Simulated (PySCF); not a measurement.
## How methods differ on the ionisation energy of U⁵²⁺

U⁵²⁺ [Kr] 4d4 (5D) → U⁵³⁺ [Kr] 4d3 (4F), as a difference of total energies. All numbers are calculated (PySCF 2.14, the spin-free X2C one-electron Hamiltonian (Gaussian nucleus), in an uncontracted even-tempered set (18 s from 7.2 bohr⁻², ratio 2.5; 14 p from 9.3 bohr⁻², ratio 2.5; 8 d from 9.3 bohr⁻², ratio 2.5; 4 f from 40 bohr⁻², ratio 2.7; 3 g from 60 bohr⁻², ratio 2.7)). Correlated levels: outer shells: [Ar] 3d10 frozen; virtual orbitals above 40 to 60 times the deepest correlated orbital energy dropped. The calculations carry no spin-orbit coupling.

```
                method  ionisation energy (eV)
                   UHF                  3045.1
                   LDA                  3046.2
                   PBE                  3046.1
                  PBE0                  3046.3
                r2SCAN                  3046.1
    MP2 (outer shells)                  3045.1
SCS-MP2 (outer shells)                  3044.9
```

Spin-orbit coupling is strong in these open shells (close to jj coupling). The scalar numbers leave it out and a first-order estimate fails, so it can dominate the gap to the real levels.

Breit and QED terms and the two-electron picture change are absent.

For comparison: 3073 ± 4 eV (theoretical estimate listed by NIST; NIST Atomic Spectra Database, ionization energies).
